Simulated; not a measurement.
One arrangement of a pair

The pair of Cl⁻ (SMILES [Cl-], atom 1) and C$_{3}$H$_{6}$ (SMILES C1CC1, atoms 2–10), both closed shells, in one local arrangement (a lower one may exist), relaxed at PBE0-D4/def2-TZVPD:

```tsv
atom	x (Å)	y (Å)	z (Å)
Cl1	-0.9132	0.8525	-2.8741
C2	0.0564	0.7258	0.5882
C3	0.8432	-0.4052	0.0014
C4	-0.5863	-0.6131	0.3963
H5	0.2890	1.0456	1.5991
H6	-0.2482	1.4982	-0.1089
H7	1.6175	-0.8639	0.6084
H8	1.0325	-0.3433	-1.0643
H9	-1.2950	-0.6821	-0.4212
H10	-0.7959	-1.2149	1.2750
```

Program: an electronic-structure code. Basis: def2-TZVPPD, with def2-QZVPPD for the basis limit. Cores are frozen in the correlated methods. B3LYP uses VWN-RPA correlation. Extrapolation: Hartree–Fock as exp(−7.88 √X), correlation as X^−2.97. Interaction energies count from these two fragments, frozen as in the pair, with the counterpoise correction; negative means bound.

Q: What is the interaction energy by CCSD(T) at an estimated basis limit (MP2 extrapolated from triple and quadruple zeta, plus CCSD(T) − MP2 in triple zeta)? (An estimate is asked for; the value comes from the calculation.)

A: The calculation gives: -30.4 kJ/mol. Hartree–Fock alone gives -14.0 kJ/mol at the basis limit. It counts from the two fragments frozen as in the pair.

The same quantity by other methods in triple zeta, and each one's difference from that estimate:
| method | E_int (kJ/mol) | difference |
| --- | --- | --- |
| PBE-D4 | -32.8 | -2.4 |
| revPBE-D4 | -34.4 | -4.0 |
| BLYP-D4 | -31.4 | -1.1 |
| r2SCAN-D4 | -30.6 | -0.3 |
| B97M-V | -30.8 | -0.5 |
| PBE0-D4 | -31.2 | -0.9 |
| B3LYP-D4 | -30.7 | -0.4 |
| HSE06-D4 | -31.1 | -0.7 |
| wB97X-V | -29.3 | 1.1 |
| wB97M-V | -30.1 | 0.3 |
| B2PLYP | -23.9 | 6.4 |
| HF | -13.9 | 16.5 |
| MP2 | -28.9 | 1.4 |
| CCSD | -25.4 | 4.9 |
| CCSD(T) | -27.8 | 2.6 |
Differences are method less estimate.

Energy to bend the free fragments (PBE0-D4 minima) into their shapes in the pair, CCSD(T)/def2-TZVPPD: C$_{3}$H$_{6}$ 1.7 kJ/mol. This must be added to the interaction energy to get the binding energy from relaxed fragments.

Basis-set superposition shift (counterpoise-corrected less uncorrected): CCSD(T) 3.8; MP2 3.5; HF 0.3; PBE0-D4 0.4; wB97M-V 0.3 kJ/mol.

No T1 diagnostic of these runs exceeds 0.009.

For scale, one of the runs: CCSD(T)/def2-TZVPPD, 264 basis functions, launched by `dft run in.yaml --threads 4 --pin off --events-out ev --progress --plain --max-ram 9574MiB`. Hardware: 4 CPU threads of an Arm Neoverse V1, shared host. Wall time 2.6 min; peak host memory 6.5 GiB.
